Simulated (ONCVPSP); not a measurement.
# U (Z = 92): one change to an ONCV potential, before and after

uranium (U), optimised norm-conserving Vanderbilt (ONCV), made with ONCVPSP 4.0.1 (PBE, scalar-relativistic). Core [Xe] 4f14 5d10, reference 5f3 6s2 6p6 6d1 7s1.5 7p0.5. Waves: 6s+7s: rc 2.45 bohr, ncon 4, nbas 8, qcut 5.7 1/bohr, 2 projectors; 6p+7p: rc 3.25 bohr, ncon 3, nbas 7, qcut 3.8 1/bohr, 2 projectors; 6d: rc 3.15 bohr, ncon 3, nbas 7, qcut 3.6 1/bohr, 1 projector; 5f: rc 1.40 bohr, ncon 4, nbas 9, qcut 8.4 1/bohr, 2 projectors, debl 2.9 Ha. Local part: polynomial inside 1.30 bohr (lpopt 5, dvloc0 2 Ha). Core correction: polynomial model core, fcfact 0.25.

All-electron outer shells of the reference configuration (PBE, scalar-relativistic, ld1.x):

```csv
shell,level (eV),outermost node (bohr),outermost maximum (bohr)
5p,-207.92,0.41,0.71
5d,-99.69,0.43,0.80
6s,-48.58,0.78,1.35
6p,-23.96,0.89,1.61
7s,-4.68,1.75,3.46
5f,-4.05,0.44,1.05
6d,-2.88,1.07,2.38
7p,-1.49,2.21,4.91
```

Change: p: qcut 4.8.

Cutoffs: the cutoffs (Ha) at which the residual kinetic energy of the hardest occupied pseudo-wave falls to 1 and 0.1 mHa per electron; they do not see the model core or the augmentation charge, which bear on the density cutoff. Errors are all-electron minus pseudo energies relative to the spin-unpolarised reference configuration.

How do hardness, ghosts and transferability respond?

The potential gets neither clearly harder nor softer (85 Ha and 174 Ha → 85 Ha and 174 Ha); both files keep a bound ghost (s); the errors of the 4 common tests hardly move.

```csv
quantity,base,changed
"cutoff, loose",85 Ha,85 Ha
"cutoff, tight",174 Ha,174 Ha
loose cutoff by channel,"s 10 Ha, p 4.8 Ha, d 4.5 Ha, f 85 Ha","s 10 Ha, p 5.1 Ha, d 4.5 Ha, f 85 Ha"
bound ghosts,s,s
GHOST(+) flags under 300 eV,"p at 19.5 eV, d at 31.8 eV","p at 16.4 eV, d at 31.8 eV"
"error for 5f3 6s2 6p6 6d1 7s2 7p0, meV [ΔE -1.57 eV]",+0.8,+0.8
"error for 5f3 6s2 6p6 6d1 7s1 7p0, meV [ΔE 5.14 eV]",-3.0,-2.9
"error for 5f3 6s2 6p6 6d1 7s0 7p0, meV [ΔE 17.19 eV]",-9.3,-8.0
"error for 5f3 6s2 6p6 6d1 7s0 7p2, meV [ΔE 4.99 eV]",-3.0,-2.6
s: phases at 2.49 bohr within 0.05 rad from the reference energy up to (Ha; the scan ends near 5),4.4,4.4
p: phases at 3.30 bohr within 0.05 rad from the reference energy up to (Ha; the scan ends near 5),0.7,0.5
d: phases at 3.20 bohr within 0.05 rad from the reference energy up to (Ha; the scan ends near 5),0.6,0.6
f: phases at 1.42 bohr within 0.05 rad from the reference energy up to (Ha; the scan ends near 5),to the end of the scan,to the end of the scan
"rms error of d²Exc/dni dnj with the model core, mHa",0.93,0.94
```

 A true bound ghost makes a file unfit for plane-wave use even where its test errors are small: the radial tests pick states by their node count and pass the ghost by.

The phases are scanned on a grid, which can step over a narrow ghost, so a range of agreement may be shorter than given.

Timing: of two timed runs behind this, the shorter needed 8.2 s of wall time and the longer 8.4 s, on one thread (processor not recorded).
